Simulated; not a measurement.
Isolated molecules relaxed with PBE0-D4/def2-TZVP; ΔE leaves out vibrations. CCSD(T)/CBS adds triple-zeta CCSD(T) − MP2 to the extrapolated MP2 energy (def2 sets, frozen cores). Functionals use def2-TZVPP. B3LYP here is the variant with VWN-RPA as its local correlation; programs differ in this. def2 core potentials past Kr. For Br, In outer-core shells are correlated without core-valence functions, which leaves a few kJ/mol of doubt a bond. Scalar relativity is left out up to krypton. Each species was taken in one conformer, which may not be the lowest.

`C[O][InH][Cl]` + `[SiH3]C1=CC1Br` → `C[O][In]([Cl])[Br]` + `[SiH3]C1=CC1`  (redistribution)

| level | ΔE (kJ/mol) | difference from CCSD(T)/CBS |
| --- | --- | --- |
| PBE-D4 | -134.7 | 17.1 |
| r2SCAN-D4 | -142.8 | 9.0 |
| PBE0-D4 | -143.3 | 8.5 |
| B3LYP-D4 | -141.6 | 10.2 |
| ωB97X-V | -145.0 | 6.8 |
| ωB97M-V | -145.0 | 6.8 |
| B2PLYP | -148.1 | 3.7 |
| PBE | -137.1 | 14.7 |
| r2SCAN | -143.3 | 8.5 |
| PBE0 | -145.3 | 6.5 |
| B3LYP | -145.7 | 6.1 |
| HF/def2-TZVPP | -168.5 | -16.7 |
| MP2/def2-TZVPP | -147.7 | 4.1 |
| SCS-MP2/def2-TZVPP | -148.7 | 3.1 |
| CCSD/def2-TZVPP | -150.7 | 1.1 |
| CCSD(T)/def2-TZVPP | -147.6 | 4.2 |
| HF/def2-QZVPP | -168.6 | -16.8 |
| MP2/def2-QZVPP | -150.2 | 1.6 |
| SCS-MP2/def2-QZVPP | -151.0 | 0.8 |
| HF/CBS(def2) | -168.6 | -16.8 |
| MP2/CBS(def2) | -151.9 | -0.1 |
| CCSD/CBS(def2) | -154.9 | -3.1 |
| CCSD(T)/CBS | -151.8 | 0 |

Largest T1 diagnostic among the species: 0.016.

In def2-TZVPP, CCSD(T) changes the Hartree–Fock value by +20.9 kJ/mol (the triples alone add +3.1 kJ/mol) and MP2 changes it by +20.8 kJ/mol. The D4 term adds +4.1 kJ/mol with B3LYP and +2.0 kJ/mol with PBE0; it sums over pairs of atoms, weighted by their polarisabilities, and B3LYP, whose exchange is more repulsive, gets the larger term. From PBE to PBE0 (25 % exact exchange), in def2-TZVPP and without D4, ΔE moves by −8.2 kJ/mol.

CCSD(T)/CBS has its own doubt, a few kJ/mol and more with outer-core shells, so smaller differences from it don't rank the levels.

Wall-clock times of runs on species here (8 to 10 atoms): PBE-D4/def2-TZVPP single point (4 runs), 2.8 to 4.2 s each on 2 to 4 threads; r2SCAN-D4/def2-TZVPP single point (4 runs), 6 to 8 s each on 2 to 4 threads; MP2/def2-QZVPP single point (4 runs), 7 to 27 s each on 2 to 4 threads, plus one NVIDIA H100 GPU for one of the runs; PBE0-D4/def2-TZVP vibrational analysis (3 runs), 2.2 to 2.7 min each on 2 to 4 threads, plus one NVIDIA H100 GPU for one of the runs. They ran on various AMD EPYC and Arm Neoverse processors (where recorded). Some hosts and some GPUs were shared, so the times are rough. The program was a development build.
